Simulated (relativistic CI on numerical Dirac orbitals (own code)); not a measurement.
Bh⁹⁰⁺: computed level list

Computed by Dirac-Coulomb-Breit CI, separate exchange-only KLI orbitals for each configuration, model QED (radiative potential, 1s self-energy scaled to tabulated hydrogen-like ionisation energies), unscaled Slater integrals (own radial code, finite nucleus).

CI space (outside the closed core [Ne]): 3s2 3p5, 3s2 3p4 3d, 3s 3p6, 3s 3p5 3d, 3s 3p4 3d2, 3p6 3d, 3s2 3p4 4s, 3s2 3p3 3d 4p, 3s2 3p4 4p, 3s 3p4 3d 4s, 3p6 4s, 3s2 3p4 4d, 3s2 3p4 4f, 3p6 4p, 3s 3p5 4s, 3s 3p5 4p, 3p5 3d 4p, 3s 3p5 4d, 3s2 3p4 5s, 3s 3p5 4f, 3s2 3p3 4s 4p, 3s2 3p4 5p, 3s2 3p4 5d, 3s2 3p4 5f, 3s2 3p4 5g, 3s 3p4 4s2, 3s2 3p4 6s, 3s 3p5 5s, 3s2 3p3 3d2, 3s2 3p2 3d3, 3s 3p3 3d3, 3s2 3p2 3d2 4s, 3s2 3p2 3d2 4p, 3s2 3p2 3d2 4d, 3p5 3d2, 3p4 3d3, 3p4 3d2 4s, 3p4 3d2 4p, 3p4 3d2 4d, 3s2 3p3 3d 4s, 3s 3p3 3d2 4s, 3s2 3p2 3d 4s2, 3s2 3p2 3d 4s 4p, 3s2 3p2 3d 4s 4d, 3p5 3d 4s, 3p4 3d 4s2, 3p4 3d 4s 4p, 3p4 3d 4s 4d, 3s2 3p3 4s2, 3s 3p3 3d 4s2, 3s2 3p2 4s2 4p, 3s2 3p2 4s2 4d, 3s2 3p3 4p2, 3s2 3p2 3d 4p2, 3s 3p3 3d 4p2, 3s2 3p2 4s 4p2, 3s2 3p2 4p3, 3s2 3p2 4p2 4d. Double excitations out of closed p, d and f shells are left out; levels of such configurations are missing from the list, as are those of other unlisted configurations, and high levels can miss mixing partners. These lack a partner that the ground configuration has and come out too high: 3s2 3p4 4f, 3s 3p5 4p, 3s 3p5 4d, 3s2 3p4 5s, 3s 3p5 4f.

The lowest level is 3s2 3p5 2P°_3/2, with 100 % of that term; Hund's rules for 3s2 3p5 give 2P° with J = 3/2, in agreement.

| No. | Configuration | Term | J | E (eV) | % | Lifetime (s) |
| --- | --- | --- | --- | --- | --- | --- |
| 1 | 3s2 3p5 | 2P° | 3/2 | 0.00 | 100 |  |
| 2 | 3p4(1D) 3d | 2D | 3/2 | 382.95 | 34 | 1.34e-10 |
| 3 | 3p4(3P) 3d | 4D | 5/2 | 394.11 | 31 | 4.50e-11 |
| 4 | 3p4(3P) 3d | 2F | 7/2 | 395.26 | 38 | 4.53e-02 |
| 5 | 3p4(3P) 3d | 4P | 1/2 | 395.59 | 53 | 1.59e-11 |
| 6 | 3p4(1S) 3d | 2D | 3/2 | 429.78 | 65 | 8.57e-11 |
| 7 | 3p3(2P°) 3d2(3F) | 4F° | 3/2 | 790.10 | 27 | 2.24e-11 |
| 8 | 3s2 3p3 3d2 | 2F° | 5/2 | 800.80 | 25 | 1.50e-11 |
| 9 | 3p3(2P°) 3d2(3F) | 2G° | 7/2 | 800.95 | 27 | 3.14e-11 |
| 10 | 3p3(2P°) 3d2(3F) | 4D° | 1/2 | 802.11 | 48 | 9.30e-12 |
| 11 | 3p4(1D) 3d | 2F | 7/2 | 816.66 | 49 | 2.34e-09 |
| 12 | 3p4(3P) 3d | 4F | 9/2 | 818.45 | 67 | 2.38e-09 |
| 13 | 3p4(3P) 3d | 2P | 1/2 | 835.74 | 64 | 9.31e-13 |
| 14 | 3p3(2P°) 3d2(1S) | 2P° | 3/2 | 845.09 | 24 | 1.59e-11 |
| 15 | 3p4(1S) 3d | 2D | 5/2 | 867.09 | 57 | 2.81e-10 |
| 16 | 3p4(3P) 3d | 2P | 3/2 | 878.15 | 45 | 2.61e-13 |
| 17 | 3p4(3P) 3d | 2D | 5/2 | 884.42 | 64 | 1.85e-13 |
| 18 | 3p3(2P°) 3d2(3F) | 4G° | 9/2 | 1217.17 | 33 | 3.61e-11 |
| 19 | 3p2(3P) 3d3(2D) | 4F | 3/2 | 1224.78 | 32 | 6.94e-12 |
| 20 | 3p3(2P°) 3d2(3F) | 4F° | 7/2 | 1226.06 | 22 | 3.11e-12 |
| 21 | 3p3(2P°) 3d2(1G) | 2H° | 11/2 | 1245.08 | 43 | 7.08e-11 |
| 22 | 3p3(2P°) 3d2(3F) | 4D° | 3/2 | 1245.73 | 34 | 5.50e-13 |
| 23 | 3p3(2P°) 3d2(3F) | 2F° | 5/2 | 1245.76 | 24 | 6.07e-13 |
| 24 | 3p3(2D°) 3d2(3P) | 4P° | 1/2 | 1246.61 | 40 | 5.86e-13 |
| 25 | 3p3(2P°) 3d2(3P) | 4D° | 5/2 | 1247.33 | 27 | 1.79e-12 |
| 26 | 3s2 3p3 3d2 | 2F° | 7/2 | 1254.76 | 31 | 6.59e-13 |
| 27 | 3p3(2P°) 3d2(1G) | 2G° | 7/2 | 1274.18 | 24 | 2.31e-13 |
| 28 | 3p3(2P°) 3d2(3P) | 2D° | 5/2 | 1274.52 | 26 | 2.44e-13 |
| 29 | 3p3(2P°) 3d2(3P) | 2P° | 3/2 | 1281.45 | 23 | 2.28e-13 |
| 30 | 3p3(2P°) 3d2(1G) | 2G° | 9/2 | 1282.08 | 39 | 2.13e-13 |
| 31 | 3p3(2P°) 3d2(3P) | 2D° | 3/2 | 1296.34 | 27 | 3.06e-13 |
| 32 | 3p3(2P°) 3d2(1G) | 2F° | 5/2 | 1304.87 | 47 | 3.07e-13 |
| 33 | 3p3(2P°) 3d2(3P) | 2P° | 1/2 | 1310.33 | 49 | 3.11e-13 |
| 34 | 3p2(1S) 3d3(4F) | 4F | 5/2 | 1661.82 | 33 | 3.67e-13 |
| 35 | 3p3(2P°) 3d2(3F) | 4G° | 11/2 | 1668.98 | 45 | 6.47e-13 |
| 36 | 3p2(1S) 3d3(4P) | 4P | 3/2 | 1671.78 | 19 | 3.50e-13 |
| 37 | 3p2(1S) 3d3(2H) | 2H | 9/2 | 1674.99 | 28 | 3.41e-13 |
| 38 | 3p2(1S) 3d3(2G) | 2G | 7/2 | 1678.08 | 26 | 3.39e-13 |
| 39 | 3p2(1S) 3d3(4P) | 4P | 1/2 | 1680.81 | 31 | 3.41e-13 |
| 40 | 3p3(2P°) 3d2(1D) | 2D° | 5/2 | 1686.49 | 31 | 4.27e-13 |
| 41 | 3p3(2P°) 3d2(1D) | 2F° | 7/2 | 1690.43 | 32 | 5.07e-13 |
| 42 | 3p3(2P°) 3d2(3F) | 4F° | 9/2 | 1695.58 | 42 | 2.15e-13 |
| 43 | 3p3(2P°) 3d2(1D) | 2P° | 1/2 | 1718.24 | 48 | 1.80e-13 |
| 44 | 3p2(1S) 3d3(2D) | 2D | 5/2 | 1725.11 | 26 | 3.26e-13 |
| 45 | 3p3(2P°) 3d2(3F) | 2F° | 7/2 | 1741.55 | 35 | 1.29e-13 |

Energies count from the lowest computed level; ° marks odd parity; lifetimes are radiative, by E1, M1, E2, M2, E3 decay to levels of this space only. Percentages are summed over parent terms; the parents shown are those of the largest component, closed shells are left out there.

The mean weight of the leading LS term, summed over parents, in these 45 levels is 39 %, and that of the leading jj configuration (from the same eigenvectors) 100 %, so jj coupling describes them better and the LS labels are nominal.

At this charge energies of transitions that change n are usually good to better than 1 %, and those within a shell (Δn = 0) to a few per cent.

LS names give the leading component of a level, which can be under half, so a name can repeat, a term be missing and a line seem to break the LS rules.

The run behind this needed 14 s of wall time on one thread of Arm Neoverse V2. The host was shared with other jobs.
